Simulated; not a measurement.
Program: an electronic-structure code. Geometries: PBE0-D4/def2-TZVP. ΔE: electronic, gas phase. CCSD(T)/CBS adds triple-zeta CCSD(T) − MP2 to the extrapolated MP2 energy (def2 sets, frozen cores). This one scheme is used for every species. DFT in def2-TZVPP. Each species was taken in one conformer, which may not be the lowest.

`[AlH2][SiH]([SiH3])O[SiH3]` + `OC=S` → `[AlH2][O]C=S` + `[SiH3]O[SiH2][SiH3]`  (cleavage of the Al–Si bond)

| level | ΔE (kJ/mol) |
| --- | --- |
| r2SCAN0-D4 | -138.5 |
| BLYP | -139.2 |
| r2SCAN | -136.1 |
| BHLYP | -154.3 |
| MP2/def2-TZVPP | -151.0 |
| SCS-MP2/def2-TZVPP | -153.5 |
| CCSD(T)/def2-TZVPP | -141.6 |
| MP2/CBS(def2) | -151.1 |

(1) What does CCSD(T)/CBS give? (An estimate is asked.)

(2) What do rigid-rotor, harmonic-oscillator terms from PBE0-D4/def2-TZVP frequencies (298.15 K, 1 bar) make of the CCSD(T)/CBS value? (Estimate.)

Largest T1 diagnostic among the species: 0.018.

## Answers

(1) Computed: -141.7 kJ/mol. The listed levels differ from it by 3.2, 2.5, 5.6, -12.6, -9.3, -11.8, 0.1, -9.4 kJ/mol.

(2) Computed: ΔZPE = -5.7 kJ/mol, ΔH = -148.5 kJ/mol, ΔS = -1 J/(mol·K), ΔG = -148.1 kJ/mol. Modes under 50 cm⁻¹ make the entropy rough.

Leaving LDA and LC-ωPBE aside and taking each functional with its dispersion term where it has one, the values, not all of them listed here, spread over 35.7 kJ/mol, from BHLYP-D4 to PBE-D4. From r2SCAN to r2SCAN0 (25 % exact exchange), in def2-TZVPP and without D4, ΔE moves by −3.2 kJ/mol.

CCSD(T)/CBS has its own doubt, a few kJ/mol and more with outer-core shells, so smaller differences from it don't rank the levels.

Wall-clock times of runs on species here (5 to 14 atoms): LC-wPBE/def2-TZVPP single point (3 runs), 1 to 2.8 s each; PBE0-D4/def2-TZVPP single point (4 runs), 1.1 to 3.7 s each; PBE0-D4/def2-TZVP relaxation (4 runs), 11 s to 3.1 min each; PBE0-D4/def2-TZVP vibrational analysis (4 runs), 22 s to 3 min each. They ran on 2 to 4 threads of various AMD EPYC and Intel Xeon processors (where recorded). Some hosts were shared, and the program was a development build.
